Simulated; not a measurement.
All-electron atom: Am I in [Rn] 5f7 7s2 (the NIST ground configuration). All-electron calculation, Dirac Kohn-Sham, PBE, spin-unpolarised, spherical densities, point nucleus; open shells fill j = l - 1/2 first. Program: a radial shooting solver on a logarithmic mesh with Libxc functionals.

Unscreened Slater integrals over Kohn-Sham orbitals (eV). Large and small components are both included. Empty in this configuration: 6d3/2.

\begin{tabular}{lr}
integral & value \\ \hline
F0(5f7/2,5f7/2) & 17.867 \\
F2(5f7/2,5f7/2) & 8.5295 \\
F4(5f7/2,5f7/2) & 5.4704 \\
F6(5f7/2,5f7/2) & 3.9830 \\
F0(5f7/2,5f5/2) & 18.264 \\
F2(5f7/2,5f5/2) & 8.7521 \\
F4(5f7/2,5f5/2) & 5.6220 \\
G2(5f7/2,5f5/2) & 8.7403 \\
G4(5f7/2,5f5/2) & 5.6163 \\
G6(5f7/2,5f5/2) & 4.0925 \\
F0(5f7/2,7s1/2) & 7.6018 \\
G3(5f7/2,7s1/2) & 0.53616 \\
F0(5f7/2,6p3/2) & 14.783 \\
F2(5f7/2,6p3/2) & 6.5349 \\
G2(5f7/2,6p3/2) & 4.5724 \\
G4(5f7/2,6p3/2) & 3.2938 \\
F0(5f7/2,6d3/2) & 9.2277 \\
F2(5f7/2,6d3/2) & 2.7633 \\
G3(5f7/2,6d3/2) & 1.3188 \\
G5(5f7/2,6d3/2) & 0.95153 \\
F0(5f5/2,5f5/2) & 18.680 \\
F2(5f5/2,5f5/2) & 8.9952 \\
F4(5f5/2,5f5/2) & 5.7894 \\
F0(5f5/2,7s1/2) & 7.6385 \\
G3(5f5/2,7s1/2) & 0.47702 \\
F0(5f5/2,6p3/2) & 15.004 \\
F2(5f5/2,6p3/2) & 6.5394 \\
G2(5f5/2,6p3/2) & 4.4350 \\
G4(5f5/2,6p3/2) & 3.2187 \\
F0(5f5/2,6d3/2) & 9.2955 \\
F2(5f5/2,6d3/2) & 2.6849 \\
G1(5f5/2,6d3/2) & 1.7834 \\
G3(5f5/2,6d3/2) & 1.2165 \\
F0(7s1/2,7s1/2) & 6.0116 \\
F0(7s1/2,6p3/2) & 7.4441 \\
G1(7s1/2,6p3/2) & 0.83489 \\
F0(7s1/2,6d3/2) & 6.3916 \\
G2(7s1/2,6d3/2) & 2.6527 \\
F0(6p3/2,6p3/2) & 13.412 \\
F2(6p3/2,6p3/2) & 7.2868 \\
F0(6p3/2,6d3/2) & 8.9393 \\
F2(6p3/2,6d3/2) & 3.7636 \\
G1(6p3/2,6d3/2) & 4.0273 \\
G3(6p3/2,6d3/2) & 2.4628 \\
F0(6d3/2,6d3/2) & 7.0799 \\
F2(6d3/2,6d3/2) & 3.4325 \\
\end{tabular}

Time and hardware: the calculation behind this needed 0.25 s of wall time on one thread (processor not recorded).
